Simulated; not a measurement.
The palladium ion Pd+, configuration [Ar] 3d10 4s1 4p6 4d9 4f1 (not the ground configuration).

All-electron calculation, Dirac Kohn-Sham, BLYP, spin-unpolarised, spherical densities, point nucleus; open shells fill j = l - 1/2 first. Program: a radial shooting solver on a logarithmic mesh with Libxc functionals.

Energy parts (eV):
part                       energy
total                 -137240.069
kinetic                143349.160
electron-nucleus      -331619.953
Hartree                 54945.586
exchange-correlation    -3914.862

Orbitals (lengths in bohr, moments of r in powers of bohr):
orbital  occ.  eigenvalue (eV)      <r^4>
1s1/2       2        -24183.61  4.881e-06
2s1/2       2        -3551.660  0.0008733
2p1/2       2        -3296.630  0.0005707
2p3/2       4        -3137.112  0.0006540
3s1/2       2        -660.8931    0.04162
3p1/2       2        -560.2225    0.04152
3p3/2       4        -532.4147    0.04632
3d3/2       4        -354.0247    0.04291
3d5/2       6        -348.4788    0.04442
4s1/2       1        -108.7154      1.490
4p1/2       2         -77.2834      2.105
4p3/2       4         -72.6685      2.373
4d3/2       4         -25.1514      8.844
4d5/2       5         -24.6003      9.296
4f5/2       1          -2.3465      10320
4f7/2       0          -2.3464      10320
5s1/2       0         -17.1708      86.24
5p1/2       0         -11.2857      190.0
5p3/2       0         -10.8744      212.2

The highest occupied level is 4f5/2 at -2.346 eV. The configuration is held as typed, so some empty levels lie below it. Summed over all electrons, <r^2> = 114.3 bohr^2, which gives a Langevin (diamagnetic) susceptibility term of -90.5 x 10^-6 cm^3/mol. The density falls to 0.001 e/bohr^3 at r = 3.43 bohr.

The calculation behind this needed 0.2 s (wall time) on one thread (processor not recorded).
